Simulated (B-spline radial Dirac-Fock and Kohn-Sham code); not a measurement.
## Binding energies of Hs³⁶⁺

System: hassium as Hs³⁶⁺, configuration [Xe] 4f14 5d4 (predicted ground configuration); nuclear rms radius 5.9666 fm (A = 269).

Method: multi-electron Dirac-Fock with separately optimised hole states, Breit and Lamb-shift corrections added in first order. Computed with a radial finite-basis atomic code. No correlation. Energies are counted from the vacuum level.

All terms are in eV, carry their sign (relaxation lowers the binding energy) and add up to the binding energy; ⟨r⟩ is the mean radius of the orbital in the initial state.

```
subshell  −ε (Koopmans)  relaxation    Gaunt  retardation      QED  binding energy  ⟨r⟩ (bohr)
       K       175657.6     -105.86  -951.18        92.44  -460.74        174232.3       0.011
      L1        36225.1      -55.67  -128.81        10.91   -85.53         35966.0       0.043
      L2        35183.1      -63.16  -212.34        16.35   -15.23         34908.8       0.034
      L3        26344.2      -52.55  -119.88        31.44   -12.63         26190.6       0.047
      M1        10554.2      -26.06   -28.25         2.66   -19.62         10482.9       0.114
      M2        10067.4      -28.12   -44.96         2.72    -4.05          9993.0       0.106
      M3         7927.0      -22.77   -24.96         6.85    -3.71          7882.4       0.128
      M4         7183.9      -26.88   -19.57         2.08     1.14          7140.7       0.109
      M5         6803.5      -25.28   -14.09         2.26     0.29          6766.7       0.116
      N1         3799.4       -7.70    -7.79         0.78    -5.57          3779.1       0.243
      N2         3565.8       -8.07   -12.15         0.74    -1.02          3545.3       0.239
      N3         2950.1       -5.87    -6.30         1.89    -0.99          2938.9       0.278
      N4         2587.9       -6.49    -4.30         0.43     0.35          2577.9       0.270
      N5         2483.1       -5.92    -2.87         0.49     0.13          2475.0       0.281
      N6         2012.1       -7.15    -1.10        -0.01     0.40          2004.2       0.259
      N7         1981.7       -6.83    -0.42         0.01     0.29          1974.7       0.264
      O1         1724.0       -1.18    -2.57         0.26    -1.78          1718.7       0.468
      O2         1612.8       -1.23    -3.80         0.23    -0.31          1607.7       0.473
      O3         1415.3       -0.84    -2.01         0.64    -0.31          1412.8       0.534
    O4,5         1235.8       -0.75    -1.03         0.17     0.07          1234.3       0.564
```

For the deepest level, K (1s), the Breit terms make up -0.493 % of the binding energy, QED -0.264 % and orbital relaxation -0.061 %.

Spin-orbit splittings: 2p 8718.1 eV, 3p 2110.6 eV, 3d 374.0 eV, 4p 606.5 eV, 4d 103.0 eV, 4f 29.47 eV, 5p 194.9 eV.

Going to the tabulated ground configuration of the next ion removes an electron from O4,5 (5d), computed at 1234.3 eV. NIST lists 1253 ± 5 eV as the ionisation energy of this species (theoretical), +18.69 eV from the computed value. Where a p, d or f shell is open in either ion the computed value averages over both j values and all terms, while the table refers to the lowest levels; that difference holds spin-orbit splitting (largest in heavy or highly charged ions), term energies where several electrons share open shells, and correlation, and it can reach 10 % or more.
